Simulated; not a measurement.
Pa76+, 15 electrons, occupied as [Ne] 3s2 3p3.

Method: scalar-relativistic Kohn-Sham, SCAN, spin-polarised, spherical densities, finite nucleus; open shells are filled with parallel spins first (spin-orbit coupling, left out, can overturn this in heavy ions); meta-GGA in the generalised Kohn-Sham scheme; Fermi nuclear charge, rms radius 5.6995 fm; computed with a radial shooting solver on a logarithmic mesh with Libxc functionals.

Energy parts (hartree):
| part | energy |
|---|---|
| total | -19655.6508 |
| kinetic | 24046.7866 |
| electron-nucleus | -45043.3847 |
| Hartree | 1553.8184 |
| exchange-correlation | -212.8711 |

Orbitals (lengths in bohr, moments of r in powers of bohr; r(90%) holds 90 % of the orbital's charge):
[
 {"orbital": "1s up", "occ.": "1", "eigenvalue (hartree)": "-4411.880", "r(90%)": "0.0257", "<1/r>": "120.3"},
 {"orbital": "1s down", "occ.": "1", "eigenvalue (hartree)": "-4411.262", "r(90%)": "0.0257", "<1/r>": "120.3"},
 {"orbital": "2s up", "occ.": "1", "eigenvalue (hartree)": "-1023.051", "r(90%)": "0.0899", "<1/r>": "28.66"},
 {"orbital": "2s down", "occ.": "1", "eigenvalue (hartree)": "-1022.626", "r(90%)": "0.0899", "<1/r>": "28.65"},
 {"orbital": "2p up", "occ.": "3", "eigenvalue (hartree)": "-895.7115", "r(90%)": "0.0871", "<1/r>": "24.07"},
 {"orbital": "2p down", "occ.": "3", "eigenvalue (hartree)": "-895.0591", "r(90%)": "0.0871", "<1/r>": "24.07"},
 {"orbital": "3s up", "occ.": "1", "eigenvalue (hartree)": "-410.9420", "r(90%)": "0.205", "<1/r>": "11.35"},
 {"orbital": "3s down", "occ.": "1", "eigenvalue (hartree)": "-408.5687", "r(90%)": "0.205", "<1/r>": "11.34"},
 {"orbital": "3p up", "occ.": "3", "eigenvalue (hartree)": "-373.9992", "r(90%)": "0.210", "<1/r>": "10.06"}
]

The highest occupied level is 3p up at -10177.0 eV. Spin moment in Bohr magnetons: 3. The electron density at the nucleus is 6.279e+06 e/bohr^3 (large components only). For comparison, the ionisation energy in NIST's Atomic Spectra Database is 9950 eV (theoretical). In exact Kohn-Sham theory the highest level is minus the ionisation energy, but local and semilocal functionals leave it too shallow, through self-interaction and a potential that decays too fast; potentials with the right tail come closer. The spin density at the nucleus is 211.0 e/bohr^3 (1s -380.5, 2s 312.1, 3s 279.3).

Empty levels of this run are not shown, since the potential may be unsettled where no density lies.

Cost: the run behind this took 0.13 s of wall time on one thread (processor not recorded).
